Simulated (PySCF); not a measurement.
Molecule: SMILES O=[N+]([O-])C1=CC=CO1, C4H3NO3.

Cartesian coordinates in Å; atom numbers follow the order of the lines, from 1:
```xyz
11

O     2.5465   -0.9792   -0.7534
N     2.0259   -0.0588   -0.1669
O     2.5923    0.8765    0.3600
C     0.5977   -0.0513   -0.0724
C    -0.2427    0.8368    0.5353
C    -1.5472    0.3198    0.3002
C    -1.3728   -0.8272   -0.4259
O    -0.0689   -1.0544   -0.6529
H     0.0583    1.7314    1.0728
H    -2.4948    0.7421    0.6268
H    -2.0629   -1.5593   -0.8370
```

Geometry PBE0-D3(BJ)/def2-SVP throughout; GIAO in PySCF 2.14.0 with density-fitted response routines, gas phase, one conformer, non-relativistic; equivalent atoms averaged; functional PBE0.

For orientation, 6-31G* gives these absolute shieldings σ: O1/O3 -221.0, O8 68.5, N2 -77.7, C4 48.7, C7 58.7, C6 86.0, C5 86.8, H11 24.77, H10 25.59 ppm.

A run gave: O1/O3 -289.0, O8 54.3, N2 -90.3, C4 46.8, C7 59.7, C6 87.5, C5 90.0, H11 25.03, H10 25.89 ppm (absolute shieldings σ).

Q: Which basis set was used in that run?
A. 6-31G
B. STO-3G
C. pcSseg-1
D. 6-311+G(2d,p)

A: A. C5 tells them apart best: 6-31G gives 90.0, 6-311+G(2d,p) gives 70.9, pcSseg-1 gives 67.4, STO-3G gives 137.9 ppm.

Wall-clock times with 11 atoms in the input: PBE0/STO-3G NMR shielding, 6.8 s; PBE0/6-31G NMR shielding, 11 s; PBE0/6-31G* NMR shielding, 16 s; PBE0/pcSseg-1 NMR shielding, 20 s; PBE0/6-311+G(2d,p) NMR shielding, 34 s. They ran on one thread of AMD EPYC 7R43. The times give a sense of scale, and aren't a controlled comparison. The hosts were shared, so the times are rough.
